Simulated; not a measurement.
A geometry optimisation was started from the structure below. [PH3]+, start shape: trigonal planar.

```xyz
4

P      0.0000     0.0000     0.0000
H      1.4336     0.0000     0.0000
H     -0.7168     1.2415     0.0000
H     -0.7168    -1.2415     0.0000
```
Charge +1, spin multiplicity 2.

Problem. Where does a relaxation with frozen-core CCSD(T)/def2-TZVP, unrestricted take it?

Solution. After 4 energy evaluations the energy has fallen by 4.53 kJ/mol and the intended bonds are there, in a shape that is trigonal planar. The end point (D3h): first-order saddle, 662i cm⁻¹. The lowest imaginary mode moves mainly H2, H3, H4. The symmetry of the start probably held the run here.
Followed downhill from there, the structure relaxes by a further 12.79 kJ/mol and now the bonds are those of the previous point, in a shape that is pyramidal, angles summing to 340° (now against before: another conformation or arrangement). The end point (C3v): minimum.

Final geometry:
```xyz
4

P      0.0000     0.0000     0.1329
H      1.3505     0.0000    -0.2378
H     -0.6753     1.1696    -0.2378
H     -0.6753    -1.1696    -0.2378
```

At the end point <S²> of the reference = 0.76. Bonds are judged by distance (1.2 times the sum of covalent radii, 1.32 for bridging hydrogen, 1.5 where pieces are held stiffly; atoms across a flat four-ring of two O, N, S or halogen bridges, and doubly bridged s-block atoms, are not joined).
